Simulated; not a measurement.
Reactions of `N[SiH]([SiH3])BF`.

Program: an electronic-structure code. Geometries: PBE0-D4/def2-TZVP. ΔE: electronic, gas phase. CBS: MP2 limit from def2 TZ/QZ plus the TZ coupled-cluster correction, frozen cores. This one scheme is used for every species. DFT in def2-TZVPP. def2 core potentials past Kr. For Se, Sn outer-core shells are correlated without core-valence functions, which leaves a few kJ/mol of doubt a bond. Scalar relativity is left out up to krypton. Each species was taken in one conformer, which may not be the lowest.

```
                                                                          reaction  CCSD(T)/CBS(def2) (kJ/mol)
                         `N[SiH]([SiH3])BF` + `CNCN` → `NCN[SiH3]` + `C[SiH](N)BF`                        -113
                        `N[SiH]([SiH3])BF` + `C=CCO` → `C=CCO[SiH3]` + `N[SiH2]BF`                         -80
        `N[SiH]([SiH3])BF` + `O[Si](O)(F)Cl` → `O[Si](F)(Cl)O[SiH3]` + `N[SiH2]BF`                        -100
      `N[SiH]([SiH3])BF` + `[SiH3]N[SiH3]` → `FBN([SiH3])[SiH3]` + `N[SiH2][SiH3]`                           ?
             `N[SiH]([SiH3])BF` + `[SeH][SeH]` → `N[SiH]([SiH3])[SeH]` + `FB[SeH]`                        -174
`N[SiH]([SiH3])BF` + `F[C@H]1O[C@@H]1Cl` → `N[SiH](Cl)BF` + `F[C@H]1O[C@H]1[SiH3]`                        -163
             `N[SiH]([SiH3])BF` + `N[CH2][SnH3]` → `N[SiH]([SiH3])[SnH3]` + `NCBF`                           ?
                 `N[SiH]([SiH3])BF` + `CC[SiH3]` → `CC[SiH](N)[SiH3]` + `FB[SiH3]`                          -2
                           `N[SiH]([SiH3])BF` + `CCl` → `N[SiH]([SiH3])CCl` + `BF`                           ?
```

**Question.** Fill in the missing values. (Best estimate.)

**Answer.** The calculation gave: `N[SiH]([SiH3])BF` + `[SiH3]N[SiH3]` → `FBN([SiH3])[SiH3]` + `N[SiH2][SiH3]`: -152.4 kJ/mol; `N[SiH]([SiH3])BF` + `N[CH2][SnH3]` → `N[SiH]([SiH3])[SnH3]` + `NCBF`: -89.9 kJ/mol; `N[SiH]([SiH3])BF` + `CCl` → `N[SiH]([SiH3])CCl` + `BF`: -24.8 kJ/mol.

Largest T1 diagnostic: 0.014, for `FB[SiH3]`.

Wall times of runs on species here (4 to 16 atoms): PBE0-D4/def2-TZVPP single point (27 runs), 0.3 to 8 s each on 2 to 4 threads, plus one NVIDIA H100 GPU for 2 of the runs; PBE0-D4/def2-TZVP vibrational analysis (19 runs), 2.1 s to 4.6 min each on 2 to 4 threads, plus one NVIDIA H100 GPU for one of the runs. They ran on various AMD EPYC, Arm Neoverse and Intel Xeon processors (where recorded). Some hosts and some GPUs were shared, so the times are rough. The program was a development build.
